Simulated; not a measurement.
Results of a calculation; reference values are marked as such.
Zr+, 39 electrons, occupied as [Kr] 4d1 5s1 5d1 (not the ground configuration).

Level of theory: scalar-relativistic Kohn-Sham, PBE, spin-polarised, spherical densities, finite nucleus; open shells are filled with parallel spins first (spin-orbit coupling, left out, can overturn this in heavy ions); Fermi nuclear charge, rms radius 4.2694 fm (a radial shooting solver on a logarithmic mesh with Libxc functionals).

Energy parts (hartree):
total: -3597.91730
kinetic: 3699.41734
electron-nucleus: -8644.95638
Hartree: 1461.13657
exchange-correlation: -113.51483

Orbitals (lengths in bohr, moments of r in powers of bohr; r(max) is where P^2 peaks):
| orbital | occ. | eigenvalue (hartree) | r(max) | <r^4> | <r^2> |
|---|---|---|---|---|---|
| 1s up | 1 | -655.5343 | 0.02414 | 8.872e-06 | 0.001853 |
| 1s down | 1 | -655.5336 | 0.02414 | 8.872e-06 | 0.001853 |
| 2s up | 1 | -91.25980 | 0.1370 | 0.001674 | 0.03117 |
| 2s down | 1 | -91.25543 | 0.1370 | 0.001674 | 0.03117 |
| 2p up | 3 | -81.43458 | 0.1095 | 0.001202 | 0.02455 |
| 2p down | 3 | -81.43123 | 0.1095 | 0.001202 | 0.02455 |
| 3s up | 1 | -15.36742 | 0.4082 | 0.09048 | 0.2410 |
| 3s down | 1 | -15.36434 | 0.4082 | 0.09044 | 0.2409 |
| 3p up | 3 | -12.16654 | 0.4022 | 0.1019 | 0.2489 |
| 3p down | 3 | -12.16316 | 0.4023 | 0.1018 | 0.2488 |
| 3d up | 5 | -6.91432 | 0.3474 | 0.1216 | 0.2477 |
| 3d down | 5 | -6.90960 | 0.3475 | 0.1213 | 0.2475 |
| 4s up | 1 | -2.49335 | 1.077 | 4.135 | 1.652 |
| 4s down | 1 | -2.46428 | 1.075 | 4.062 | 1.639 |
| 4p up | 3 | -1.67733 | 1.176 | 6.955 | 2.097 |
| 4p down | 3 | -1.64314 | 1.173 | 6.775 | 2.072 |
| 4d up | 1 | -0.56923 | 1.532 | 37.77 | 4.522 |
| 4d down | 0 | -0.52135 | 1.512 | 33.11 | 4.307 |
| 5s up | 1 | -0.49816 | 2.829 | 189.7 | 11.30 |
| 5s down | 0 | -0.43101 | 2.786 | 150.9 | 10.30 |
| 5p up | 0 | -0.33621 | 3.391 | 426.0 | 16.81 |
| 6s up | 0 | -0.17074 | 6.542 | 3919 | 53.00 |
| 5d up | 1 | -0.15143 | 5.566 | 2692 | 42.43 |
| 4f up | 0 | -0.08541 | 6.408 | 6514 | 63.54 |

The highest occupied level is 5d up at -4.121 eV. The configuration is held as typed, so some empty levels lie below it. The electron density at the nucleus is 7.611e+04 e/bohr^3 (large components only). The spin density at the nucleus is 13.12 e/bohr^3 (1s 0.07, 2s -0.15, 3s 0.10, 4s -1.00, 5s 14.09). The density falls to 0.001 e/bohr^3 at r = 4.85 bohr.

The run behind this took 0.33 s on one thread (processor not recorded).
